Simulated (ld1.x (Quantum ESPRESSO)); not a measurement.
calcium (Ca): RRKJ pseudisation with PBE, scalar-relativistic reference atom.

Input for ld1.x (Quantum ESPRESSO) 7.5:

```
&input
   title='Ca', zed=20., rel=1, dft='PBE', iswitch=3,
   config='[Ar] 3d0 4s2 4p0',
   nld=3, rlderiv=4.35, eminld=-2.0, emaxld=5.0, deld=0.02
 /
 &inputp
   pseudotype=2, tm=.false., rho0=0.01, lloc=1,
   nlcc=.true., rcore=2.35,
   file_pseudopw='Ca.UPF', file_wfcaegen='ae.wfc', file_wfcncgen='nc.wfc', file_beta='beta', file_chi='chi'
 /
3
4S  1  0   2.00   0.00  3.60  3.60  0.0
3D  3  2   0.00   0.00  3.30  3.30  0.0
4P  2  1   0.00   0.00  4.00  4.00  0.0
 &test
   configts(1)='3d0 4s2 4p0'
 /
```

Command:

```bash
ld1.x < Ca.in > Ca.out
```

Resulting log (shortened: banner, matrices, multipoles, cross overlaps and the repeated all-electron block are left out):

```
[... start of the log left out ...]

     normalization and overlap integrals

     s(1S/1S) =  1.000000  <r> =   0.0768  <r2> =    0.0079  r(max) =   0.0500
     s(2S/2S) =  1.000000  <r> =   0.3643  <r2> =    0.1572  r(max) =   0.2987
     s(2P/2P) =  1.000000  <r> =   0.3278  <r2> =    0.1330  r(max) =   0.2477
     s(3S/3S) =  1.000000  <r> =   1.1560  <r2> =    1.5427  r(max) =   0.9918
     s(3P/3P) =  1.000000  <r> =   1.2711  <r2> =    1.9075  r(max) =   1.0427
     s(3D/3D) =  1.000000  <r> =   2.3741  <r2> =    7.9611  r(max) =   1.2735
     s(4S/4S) =  1.000000  <r> =   4.0202  <r2> =   18.5504  r(max) =   3.4187
     s(4P/4P) =  1.000000  <r> =   5.4077  <r2> =   34.0718  r(max) =   4.3897

     ------------------------ End of All-electron run ------------------------

     --------------------- Generating NC pseudopotential ---------------------

      Generating local pot.: lloc=1, matching radius rcloc =   4.0000

      Computing core charge for nlcc:

       r > 2.38 : true rho core
       r < 2.38 : rho core = a sin(br)/r    a=   0.69  b=   1.16

      Integrated core pseudo-charge :   1.76
     Message from routine compute phi:
     negative determinant

      ld=  -0.058404 f2ae  0.148978 faenor  0.432464
           0        1170        1169   99.909794755205951

 %%%%%%%%%%%%%%%%%%%%%%%%%%%%%%%%%%%%%%%%%%%%%%%%%%%%%%%%%%%%%%%%%%%%%%%%%%%%%%
     Error in routine compute_chi (1):
     n is too large
 %%%%%%%%%%%%%%%%%%%%%%%%%%%%%%%%%%%%%%%%%%%%%%%%%%%%%%%%%%%%%%%%%%%%%%%%%%%%%%

     stopping ...
```

The run stopped because the Bessel-function wave could not be built (negative determinant in compute_phi), and the routine for χ then failed on it.

The run took about 0.11 s on one core of a shared server CPU.
